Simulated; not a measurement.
Ideal-gas functions of CH3BIN (`C=NBI`) at 298.15 K and 1 bar, from a frequency run at PBE0-D4/def2-TZVP.

Molar mass 166.76 g/mol, point group Cs (symmetry number 1), electronic degeneracy 1, moments of inertia 20.925, 322.62, 340.027 u Å². Harmonic wavenumbers (cm⁻¹, unscaled): 137, 160, 369, 492, 609, 808, 970, 1075, 1175, 1184, 1530, 1968, 2674, 3045, 3122.

Use S(trans) = R[1.5 ln M + 2.5 ln T − 1.1517]; rotational temperatures θ = 24.2544 K / I; S(rot) = R[ln(√π/σ · √(T³/θAθBθC)) + 1.5]; for each mode x = 1.438777 ν̃/T, S = R[x/(eˣ − 1) − ln(1 − e⁻ˣ)] and H = RT x/(eˣ − 1); 1 cm⁻¹ = 0.0119627 kJ/mol; R = 8.31446 J/(mol·K).

Task: By hand: the entropy, in J/(mol·K).

Result: Translation 172.7. Rotation: θ = 1.1591, 0.0752, 0.0713 K, giving 109.4. Vibration, mode by mode: 11.90, 10.67, 4.54, 2.84, 1.82, 0.84, 0.44, 0.29, 0.19, 0.18, 0.04, 0.01, 0.00, 0.00, 0.00, in all 33.8. Electronic 0.0. Sum 315.9 J/(mol·K).

Task: By hand: H − E and G − E in kJ/mol, counted from the electronic energy.

Result: Zero-point energy ½ × 19318 × 0.0119627 = 115.5; thermal vibration 5.8; translation, rotation and pV give 4 RT = 9.9. H − E = 131.2 kJ/mol, and G − E = 131.2 − 298.15 × 315.9/1000 = 37.0 kJ/mol.

Vibration gives 11 % of the entropy, 11.9 J/(mol·K) of it from the mode under 150 cm⁻¹: soft modes count most, and the harmonic formula is weakest for them. The sum counts one conformer and one mirror image; others add a mixing term.

Wall-clock times of runs on this molecule (7 atoms): PBE0-D4/def2-TZVP relaxation, 49 s; PBE0-D4/def2-TZVP vibrational analysis, 1.9 min. They ran on 2 threads of Arm Neoverse V1. The hosts were shared with other jobs. The program was a development build.
